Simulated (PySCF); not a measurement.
## `C#Cc1ccccc1C`, C9H8

Molfile (atoms numbered from 1):
```
C9H8
     RDKit          3D

 17 17  0  0  0  0  0  0  0  0999 V2000
   -2.1091    2.4166    0.5476 C   0  0  0  0  0  0  0  0  0  0  0  0
   -1.1922    1.6609    0.2986 C   0  0  0  0  0  0  0  0  0  0  0  0
   -0.1179    0.7653    0.0059 C   0  0  0  0  0  0  0  0  0  0  0  0
    1.1724    1.2733   -0.2150 C   0  0  0  0  0  0  0  0  0  0  0  0
    2.2300    0.4181   -0.5011 C   0  0  0  0  0  0  0  0  0  0  0  0
    2.0054   -0.9557   -0.5688 C   0  0  0  0  0  0  0  0  0  0  0  0
    0.7264   -1.4643   -0.3503 C   0  0  0  0  0  0  0  0  0  0  0  0
   -0.3535   -0.6277   -0.0611 C   0  0  0  0  0  0  0  0  0  0  0  0
   -1.7261   -1.1797    0.1729 C   0  0  0  0  0  0  0  0  0  0  0  0
   -2.9168    3.0895    0.7677 H   0  0  0  0  0  0  0  0  0  0  0  0
    1.3301    2.3520   -0.1580 H   0  0  0  0  0  0  0  0  0  0  0  0
    3.2296    0.8241   -0.6711 H   0  0  0  0  0  0  0  0  0  0  0  0
    2.8298   -1.6367   -0.7930 H   0  0  0  0  0  0  0  0  0  0  0  0
    0.5570   -2.5430   -0.4048 H   0  0  0  0  0  0  0  0  0  0  0  0
   -2.4476   -0.7661   -0.5491 H   0  0  0  0  0  0  0  0  0  0  0  0
   -1.7356   -2.2746    0.0851 H   0  0  0  0  0  0  0  0  0  0  0  0
   -2.0972   -0.9072    1.1734 H   0  0  0  0  0  0  0  0  0  0  0  0
  1  2  3  0
  2  3  1  0
  3  4  2  0
  4  5  1  0
  5  6  2  0
  6  7  1  0
  7  8  2  0
  8  9  1  0
  8  3  1  0
  1 10  1  0
  4 11  1  0
  5 12  1  0
  6 13  1  0
  7 14  1  0
  9 15  1  0
  9 16  1  0
  9 17  1  0
M  END
```

Method: PySCF 2.14.0, quadratic response CAM-B3LYP/aug-cc-pVDZ first hyperpolarisability, Taylor convention, gas phase. Geometry: PBE0-D3(BJ)/def2-SVP.

Q: What is the first hyperpolarisability, and how does it disperse?

A: In 10⁻³⁰ esu, Taylor convention; the vector part is βᵢ = ⅓ Σⱼ (βᵢⱼⱼ + βⱼᵢⱼ + βⱼⱼᵢ); β∥ is 3/5 of the vector part along the dipole, the dipole points from − to +:
```
                   process  λ (nm)  β vector norm    β∥  β HRS  depolarisation ratio
           static β(0;0,0)       ∞           0.78  0.47   0.38                  3.32
second harmonic β(−2ω;ω,ω)    1907           0.83  0.50   0.40                  3.42
         Pockels β(−ω;ω,0)    1907           0.80  0.48      –                     –
second harmonic β(−2ω;ω,ω)    1064           0.96  0.57   0.45                  3.72
         Pockels β(−ω;ω,0)    1064           0.84  0.50      –                     –
```

Q: Which lowest excitations, dipole and polarisabilities go with it?

A: S1 5.02 eV (f = 0.054); S2 5.22 eV (f = 0.217); S3 5.60 eV (f = 0.000); dipole 0.58 D; isotropic α 108.7 au static, 109.2 au at 1907 nm, 110.3 au at 1064 nm, 110.7 au at 953.5 nm, 115.9 au at 532 nm.

Cost: the PySCF run behind this (17 atoms in its input) took 70 s (wall time) on one thread of Arm Neoverse V1, with a peak memory of 1.2 GiB. The host was shared, so the time is rough.
